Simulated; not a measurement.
`OB[NH][GaH2]` + propane → `C[CH](C)[GaH2]` + `NBO`  (formal exchange of groups at a Ga–N bond)

Calculated with an electronic-structure code (gas phase, PBE0-D4/def2-TZVP geometries, no zero-point term in ΔE). CCSD(T)/CBS is the MP2 limit (def2-TZVPP, def2-QZVPP) plus CCSD(T) − MP2 in def2-TZVPP, frozen cores. This one scheme is used for every species. Functionals use def2-TZVPP. For Ga outer-core shells are correlated without core-valence functions, which leaves a few kJ/mol of doubt a bond. Scalar relativity is left out up to krypton. Each species was taken in one conformer, which may not be the lowest. Close contacts that the SMILES don't draw, and that count in the energies: Ga···O 2.21 Å in `OB[NH][GaH2]`.

`OB[NH][GaH2]`:

Cartesian coordinates in Å:
```
O -0.225 -0.412 -1.137
B 0.314 -1.117 -0.027
N 0.381 -0.241 1.032
Ga -0.323 1.341 0.211
H -0.351 -0.852 -1.976
H 0.619 -2.270 -0.122
H 0.721 -0.460 1.949
H 0.710 2.375 -0.352
H -1.848 1.636 0.421
```

`CCC`:

Cartesian coordinates in Å:
```
C 1.106 0.137 0.640
C -0.367 -0.185 0.456
C -0.834 0.000 -0.978
H 1.320 1.173 0.362
H 1.730 -0.506 0.011
H 1.424 -0.002 1.676
H -0.559 -1.216 0.772
H -0.965 0.449 1.120
H -1.895 -0.235 -1.091
H -0.275 -0.647 -1.659
H -0.684 1.032 -1.309
```

`C[CH](C)[GaH2]`:

Z-matrix (Å, degrees):
```
C
C 1 1.525
H 1 1.095 2 111.5
H 1 1.097 2 111.2 3 119.1
H 1 1.093 2 112.2 3 -120.3
C 2 1.525 1 111.8 3 -61.9
Ga 2 1.986 1 112.9 3 66.5
H 2 1.101 1 107.8 3 179.7
H 6 1.093 2 112.2 1 -177.8
H 6 1.097 2 111.2 1 -57.1
H 6 1.095 2 111.5 1 61.9
H 7 1.577 2 120.4 1 26.5
H 7 1.577 2 120.4 1 -154.9
```

`NBO`:

Cartesian coordinates in Å:
```
N 0.446 0.847 0.475
B -0.341 -0.142 -0.121
O 0.268 -1.284 -0.574
H 1.441 0.755 0.584
H 0.064 1.704 0.827
H -1.527 0.019 -0.226
H -0.351 -1.899 -0.965
```

CCSD(T)/CBS gives +67.5 kJ/mol.

Q: Another level gave +72.7 kJ/mol. Which?
A. BLYP/def2-TZVPP
B. LC-ωPBE/def2-TZVPP
C. RPA@PBE/def2-TZVPP
D. PBE0-D4/def2-TZVPP

A: C. RPA@PBE/def2-TZVPP 72.7, BLYP 58.7, PBE0-D4 63.0, LC-ωPBE 68.5 kJ/mol.

Largest T1 diagnostic among the species: 0.013.

From PBE to PBE0 (25 % exact exchange), in def2-TZVPP and without D4, ΔE moves by +5.4 kJ/mol. Leaving LDA and LC-ωPBE aside and taking each functional with its dispersion term where it has one, the values, not all of them listed here, spread over 17.1 kJ/mol, from revPBE-D4 to PBE-QIDH. LDA lies +8.6 kJ/mol from PBE without D4.

CCSD(T)/CBS has its own doubt, a few kJ/mol and more with outer-core shells, so smaller differences from it don't rank the levels.

Wall times of runs on species here (7 to 13 atoms): revPBE-D4/def2-TZVPP single point (4 runs), 1.8 to 2.8 s each; PBE0-D4/def2-TZVPP single point (4 runs), 1.8 to 4 s each; LC-wPBE/def2-TZVPP single point (3 runs), 1.6 to 3.2 s each; MP2/def2-QZVPP single point (3 runs), 22 to 26 s each; PBE0-D4/def2-TZVP relaxation (4 runs), 12 s to 1.8 min each; PBE0-D4/def2-TZVP vibrational analysis (4 runs), 62 s to 2.5 min each. They ran on 2 to 4 threads of Arm Neoverse V2 (where recorded). Some hosts were shared, so the times are rough. The program was a development build.
